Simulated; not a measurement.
A set of 12 reactions (substitution), with CCSD(T)/CBS values in kJ/mol:

```tsv
reaction	ΔE
`O=CC(O)F` + CH₃OH → `COC(O)C=O` + H–F	-22.5
`C#[C][Ge]([F])([F])[F]` + `[SiH3]S` → `C#CS[SiH3]` + `[F][GeH]([F])[F]`	51.2
`COCCOC` + H₂Se → `COC[SeH]` + `COC`	11.2
`CCB(C)[SiH3]` + `C=CC(=O)O` → `C=CC(=O)OCC` + `CB[SiH3]`	69.4
`C[CH](F)[ZnH]` + HCl → `C[CH](Cl)[ZnH]` + H–F	-43.7
`C=C[SiH](C)O[SiH3]` + `NCF` → `C=CNCF` + `C[SiH2]O[SiH3]`	49.6
`CCCC(C)CC` + H–F → `CCC(C)F` + `CCC`	26.5
`C[SiH2]C(C)S` + H–F → `C[SiH2]C(F)S` + CH₄	49.4
`O[SiH2]/C=C\[SiH](O)F` + HCl → `O[SiH2]/C=C/Cl` + `O[SiH2]F`	66.7
`OB(Cl)CF` + `NB(N)O` → `NB(O)NCF` + `OBCl`	10.9
`OC(F)(F)Cl` + HBr → `FC(F)(Cl)Br` + H₂O	40.9
`[SiH3]CC([SiH3])Cl` + HCl → `[SiH3]CC(Cl)Cl` + SiH₄	50.7
```

Gas-phase electronic energies from the program, PBE0-D4/def2-TZVP geometries. CCSD(T)/CBS is the MP2 limit (def2-TZVPP, def2-QZVPP) plus CCSD(T) − MP2 in def2-TZVPP, frozen cores. This one scheme is used for every species. Double bonds are as drawn, so ΔE can hold a change between cis and trans. DFT in def2-TZVPP. B3LYP here is the variant with VWN-RPA as its local correlation; programs differ in this. For Br, Ge, Se outer-core shells are correlated without core-valence functions, which leaves a few kJ/mol of doubt a bond. Scalar relativity is left out up to krypton. One conformer a species, not always the lowest.

**Question.** Give the mean, mean absolute and largest difference (level minus CCSD(T)/CBS, kJ/mol) for: PBE-D4, ωB97X-V, B2PLYP, PBE, r2SCAN, B3LYP, HF/def2-TZVPP, MP2/def2-TZVPP, CCSD/def2-TZVPP, CCSD(T)/def2-TZVPP, HF/def2-QZVPP, MP2/def2-QZVPP, SCS-MP2/def2-QZVPP, HF/CBS(def2). (An estimate is asked.)

**Answer.** The program gave:
```
             level  mean  mean absolute  largest
            PBE-D4  -5.3            9.5    -20.9
           ωB97X-V  -2.0            9.0    -18.3
            B2PLYP  -4.1            9.1    -21.3
               PBE  -7.3           12.8    -26.0
            r2SCAN  -4.3           10.1    -24.3
             B3LYP  -6.6           14.8    -36.1
     HF/def2-TZVPP  -1.8           17.1    -41.8
    MP2/def2-TZVPP  -0.1            3.8      8.9
   CCSD/def2-TZVPP   1.6            4.8     13.2
CCSD(T)/def2-TZVPP   0.8            3.3      9.0
     HF/def2-QZVPP  -2.0           16.8    -41.3
    MP2/def2-QZVPP  -0.6            5.1     10.8
SCS-MP2/def2-QZVPP  -1.8            2.3     -8.3
      HF/CBS(def2)  -2.0           16.8    -41.2
```

The largest T1 diagnostic in the set is 0.015, for `C=CC(=O)O` (customary mark 0.02).

CCSD(T)/CBS is a level of theory with its own doubt, and the functionals carry their triple-zeta basis error, so these figures describe this set and don't rank the functionals.

Wall-clock times of runs on species here (2 to 23 atoms): PBE-D4/def2-TZVPP single point (43 runs), 0.2 to 7 s each on 2 to 4 threads, plus one NVIDIA H100 GPU for 7 of the runs; wB97X-V/def2-TZVPP single point (43 runs), 0.4 to 22 s each on 2 to 4 threads, plus one NVIDIA H100 GPU for 7 of the runs; PBE0-D4/def2-TZVP relaxation (43 runs), 0.65 s to 2.1 min each on 2 to 4 threads, plus one NVIDIA H100 GPU for 7 of the runs; PBE0-D4/def2-TZVP vibrational analysis (30 runs), 0.8 s to 7.6 min each on 2 to 4 threads, plus one NVIDIA H100 GPU for 2 of the runs. They ran on various AMD EPYC, Arm Neoverse and Intel Xeon processors (where recorded). Some hosts and some GPUs were shared with other jobs. The program was a development build.
